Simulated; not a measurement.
Reactions of `C[SiH2]C1C=N1`.

Gas-phase electronic energies from the program, PBE0-D4/def2-TZVP geometries. CCSD(T)/CBS adds triple-zeta CCSD(T) − MP2 to the extrapolated MP2 energy (def2 sets, frozen cores). This one scheme is used for every species. Functionals use def2-TZVPP. For Ge outer-core shells are correlated without core-valence functions, which leaves a few kJ/mol of doubt a bond. Scalar relativity is left out up to krypton. Each species was taken in one conformer, which may not be the lowest.

```
                                                                      reaction  CCSD(T)/CBS(def2) (eV)
`C[SiH2]C1C=N1` + `Cl[SiH2][O][GeH3]` → `C[SiH2]O[SiH2]Cl` + `[GeH3][CH]1C=N1`                       ?
                             `C[SiH2]C1C=N1` + CH₃NH₂ → `CNC1C=N1` + `C[SiH3]`                    0.27
                         `C[SiH2]C1C=N1` + `CNCSS` → `C[SiH2]CSS` + `CNC1C=N1`                   -0.16
                     `C[SiH2]C1C=N1` + `N[SiH3]` → `C[SiH2]N[SiH3]` + `C1=NC1`                   -0.69
                           `C[SiH2]C1C=N1` + `CC=S` → `C[SiH2]CC=S` + `C1=NC1`                   -0.10
  `C[SiH2]C1C=N1` + `N[SiH2][O][GeH3]` → `C[SiH2]O[SiH2]N` + `[GeH3][CH]1C=N1`                   -0.67
                                 `C[SiH2]C1C=N1` + H₂O → `C[SiH2]O` + `C1=NC1`                       ?
                 `C[SiH2]C1C=N1` + `C=NB(F)Cl` → `C[SiH2]B(F)Cl` + `C=NC1C=N1`                    1.12
```

(1) Fill in the missing values. (An estimate is asked.)

Largest T1 diagnostic: 0.016, for `CC=S`.

## Answers

(1) The calculation gave: `C[SiH2]C1C=N1` + `Cl[SiH2][O][GeH3]` → `C[SiH2]O[SiH2]Cl` + `[GeH3][CH]1C=N1`: -0.63 eV; `C[SiH2]C1C=N1` + H₂O → `C[SiH2]O` + `C1=NC1`: -0.97 eV.

Wall times of runs on species here (3 to 14 atoms): PBE0-D4/def2-TZVPP single point (21 runs), 0.2 to 7.5 s each on 2 to 4 threads; CCSD(T)/def2-TZVPP single point (21 runs), 0.3 s to 12 min each on 2 to 4 threads, plus one NVIDIA H100 GPU for one of the runs. They ran on various Arm Neoverse and Intel Xeon processors (where recorded). Some hosts and some GPUs were shared, so the times are rough. The program was a development build.
